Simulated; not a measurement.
Basis-set extrapolation for CH₂BNOS (`SB1N=CO1`) (PBE0-D4/def2-TZVP geometry, frozen core). Multiplicity 1, RHF reference.

|  | def2-TZVPP | def2-QZVPP |
| --- | --- | --- |
| HF | -590.681268 | -590.700852 |
| MP2 correlation | -0.841246 | -0.904724 |
| CCSD(T) correlation | -0.906416 | not run |

Energies in hartree. Use E(X) = E(∞) + A·exp(−7.88·√X) for Hartree–Fock and E(X) = E(∞) + B·X^(−2.97) for correlation, with X = 3 and 4, and add CCSD(T) minus MP2 of the smaller set to the MP2 limit.

Problem. What is the CCSD(T) energy at the basis-set limit?

Solution. HF limit: -590.700852 + (-0.019584) × 0.13774 = -590.70355. MP2 limit: -0.904724 + (-0.063478) × 0.74074 = -0.95174. Higher-order term: -0.906416 − (-0.841246) = -0.06517. Total: -591.72046 hartree, 3.61 eV below CCSD(T)/def2-TZVPP.

Wall-clock times of runs on this molecule (7 atoms): PBE0-D4/def2-TZVPP single point, 3.1 s; PBE0-D4/def2-TZVP vibrational analysis, 1.8 min. They ran on 2 threads of Arm Neoverse V1. The hosts were shared with other jobs. The program was a development build.
